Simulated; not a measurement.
`C[S][K]` + HBr → `[K][Br]` + CH₃SH at 500 K and 1 bar (ligand exchange at a K–S bond).

Calculated with an electronic-structure code (gas phase, PBE0-D4/def2-TZVP geometries, no zero-point term in ΔE). CCSD(T)/CBS adds triple-zeta CCSD(T) − MP2 to the extrapolated MP2 energy (def2 sets, frozen cores). This one scheme is used for every species. For Br, K outer-core shells are correlated without core-valence functions, which leaves a few kJ/mol of doubt a bond. Scalar relativity is left out up to krypton.

```json
{"species": "`C[S][K]`", "CCSD(T)/CBS energy (Eh)": "-1037.10009", "H − E (kJ/mol)": "129.4", "S (J/(mol·K))": "365.9"}
{"species": "HBr", "CCSD(T)/CBS energy (Eh)": "-2573.91920", "H − E (kJ/mol)": "30.5", "S (J/(mol·K))": "213.7"}
{"species": "`[K][Br]`", "CCSD(T)/CBS energy (Eh)": "-3172.84244", "H − E (kJ/mol)": "18.8", "S (J/(mol·K))": "269.7"}
{"species": "CH₃SH", "CCSD(T)/CBS energy (Eh)": "-438.22835", "H − E (kJ/mol)": "145.1", "S (J/(mol·K))": "283.7"}
```

H − E and S are ideal-gas, rigid-rotor, harmonic terms from PBE0-D4/def2-TZVP. 1 Eh = 2625.50 kJ/mol, R = 8.31446 J/(mol·K).

Question: By hand: ΔE, ΔH, ΔS and ΔG.

Answer: ΔE = (-3172.84244) + (-438.22835) − (-1037.10009) − (-2573.91920) = -0.05150 Eh = -135.2 kJ/mol. Δ(H − E) = 18.8 + 145.1 − 129.4 − 30.5 = 4.0, so ΔH = -131.2 kJ/mol. ΔS = 269.7 + 283.7 − 365.9 − 213.7 = -26.2 J/(mol·K). ΔG = -131.2 − 500 × (-26.2)/1000 = -118.1 kJ/mol.

Question: By hand: the equilibrium constant, and the temperature at which ΔG would vanish if ΔH and ΔS stayed fixed.

Answer: log₁₀ K = −ΔG/(RT ln 10) = 12.3. ΔG = 0 at ΔH/ΔS = 5008 K, far beyond where these terms or the molecules hold.

ΔH outweighs TΔS. A doubt of 5 kJ/mol in ΔE shifts log₁₀ K by 0.5 here. Modes under 60 cm⁻¹, often nearly free rotors, make the harmonic entropy too high. These are equilibria of isolated gas molecules and say nothing of rates. Largest T1 diagnostic: 0.009 (customary marks: 0.02 for closed shells, 0.045 for open ones).

Wall-clock times of runs on species here (2 to 6 atoms): PBE0-D4/def2-TZVP relaxation (4 runs), 2.5 to 29 s each; PBE0-D4/def2-TZVP vibrational analysis (4 runs), 3.5 to 90 s each. They ran on 2 to 4 threads of AMD EPYC 7R13 or Intel Xeon 6975P-C (where recorded). Some hosts were shared with other jobs. The program was a development build.
